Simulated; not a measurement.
A set of 12 reactions (hydrolysis), with CCSD(T)/CBS values in kJ/mol:

| reaction | ΔE |
| --- | --- |
| `[Cl][Zr]([Cl])([Cl])[SeH]` + H₂O → `[OH][Zr]([Cl])([Cl])[Cl]` + H₂Se | -33.8 |
| `CB(O)[SiH2][AlH2]` + H₂O → `CB(O)O` + `[AlH2][SiH3]` | -132.8 |
| `[NH2][Ti]([NH2])([OH])[Cl]` + H₂O → `[NH2][Ti]([NH2])([OH])[OH]` + HCl | 42.2 |
| `CCB(C)S` + H₂O → `CCB(O)S` + CH₄ | -116.5 |
| `BCCS` + H₂O → `OCS` + `BC` | 51.2 |
| `[SiH3][GeH]([SiH3])[SiH3]` + H₂O → `[OH][GeH]([SiH3])[SiH3]` + SiH₄ | 22.7 |
| `FC([SiH3])([SiH3])Cl` + H₂O → `OC(F)([SiH3])[SiH3]` + HCl | 14.2 |
| `C=C(Br)CF` + H₂O → `C=C(Br)CO` + H–F | -1.8 |
| `BOC(O)[SiH3]` + H₂O → `BOC(O)O` + SiH₄ | 0.5 |
| `C[N]=[Mo]([NH2])(=[O])[Cl]` + H₂O → `C[N]=[Mo](=[O])([OH])[Cl]` + NH₃ | -13.7 |
| `BOC([SiH3])Br` + H₂O → `OC([SiH3])Br` + `BO` | -8.6 |
| `C[B](C)[GaH2]` + H₂O → `CB(C)O` + `[GaH3]` | -152.7 |

Gas-phase electronic energies from the program, PBE0-D4/def2-TZVP geometries. CCSD(T)/CBS adds triple-zeta CCSD(T) − MP2 to the extrapolated MP2 energy (def2 sets, frozen cores). This one scheme is used for every species. Functionals use def2-TZVPP. B3LYP here is the variant with VWN-RPA as its local correlation; programs differ in this. Elements past krypton have def2 core potentials. For Br, Ga, Ge, Mo, Se, Ti, Zr outer-core shells are correlated without core-valence functions, which leaves a few kJ/mol of doubt a bond. Scalar relativity is left out up to krypton. One conformer a species, not always the lowest.

Problem. Give the mean, mean absolute and largest difference (level minus CCSD(T)/CBS, kJ/mol) for: PBE-D4, PBE0-D4, ωB97M-V, r2SCAN, B3LYP, HF/def2-TZVPP, MP2/def2-TZVPP, SCS-MP2/def2-TZVPP, CCSD(T)/def2-TZVPP, HF/def2-QZVPP, MP2/def2-QZVPP, SCS-MP2/def2-QZVPP, MP2/CBS(def2), CCSD/CBS(def2). (Best estimate.)

Solution. The program gave:
```json
{"level": "PBE-D4", "mean": "-1.8", "mean absolute": "5.2", "largest": "12.4"}
{"level": "PBE0-D4", "mean": "-2.0", "mean absolute": "4.3", "largest": "-8.3"}
{"level": "ωB97M-V", "mean": "-7.7", "mean absolute": "8.5", "largest": "-15.2"}
{"level": "r2SCAN", "mean": "-7.3", "mean absolute": "8.4", "largest": "-13.7"}
{"level": "B3LYP", "mean": "-11.7", "mean absolute": "13.3", "largest": "-18.6"}
{"level": "HF/def2-TZVPP", "mean": "-18.6", "mean absolute": "20.7", "largest": "-35.3"}
{"level": "MP2/def2-TZVPP", "mean": "-1.9", "mean absolute": "3.7", "largest": "-9.4"}
{"level": "SCS-MP2/def2-TZVPP", "mean": "-6.3", "mean absolute": "6.3", "largest": "-15.6"}
{"level": "CCSD(T)/def2-TZVPP", "mean": "-4.9", "mean absolute": "4.9", "largest": "-8.8"}
{"level": "HF/def2-QZVPP", "mean": "-18.3", "mean absolute": "20.5", "largest": "-35.3"}
{"level": "MP2/def2-QZVPP", "mean": "1.0", "mean absolute": "3.2", "largest": "7.0"}
{"level": "SCS-MP2/def2-QZVPP", "mean": "-3.7", "mean absolute": "4.0", "largest": "-12.2"}
{"level": "MP2/CBS(def2)", "mean": "3.0", "mean absolute": "4.0", "largest": "8.7"}
{"level": "CCSD/CBS(def2)", "mean": "-2.0", "mean absolute": "2.3", "largest": "-5.7"}
```

The largest T1 diagnostic in the set is 0.024, for `[NH2][Ti]([NH2])([OH])[Cl]` (customary mark 0.02).

CCSD(T)/CBS is a level of theory with its own doubt, and the functionals carry their triple-zeta basis error, so these figures describe this set and don't rank the functionals.

Wall-clock times of runs on species here (2 to 14 atoms): PBE-D4/def2-TZVPP single point (35 runs), 0.2 to 4.9 s each on 2 to 8 threads; CCSD(T)/def2-QZVPP single point (12 runs), 0.75 to 37 s each on 2 threads, plus one NVIDIA H100 GPU for 3 of the runs; B97M-V/def2-TZVPP single point (34 runs), 0.45 to 20 s each on 2 to 8 threads; MP2/def2-QZVPP single point (23 runs), 7.5 to 57 s each on 2 to 8 threads; PBE0-D4/def2-TZVP relaxation (35 runs), 0.65 s to 2.2 min each on 2 to 8 threads; PBE0-D4/def2-TZVP vibrational analysis (34 runs), 0.8 s to 6.1 min each on 2 to 8 threads. They ran on various AMD EPYC, Arm Neoverse and Intel Xeon processors (where recorded). Some hosts and some GPUs were shared, so the times are rough. The program was a development build.
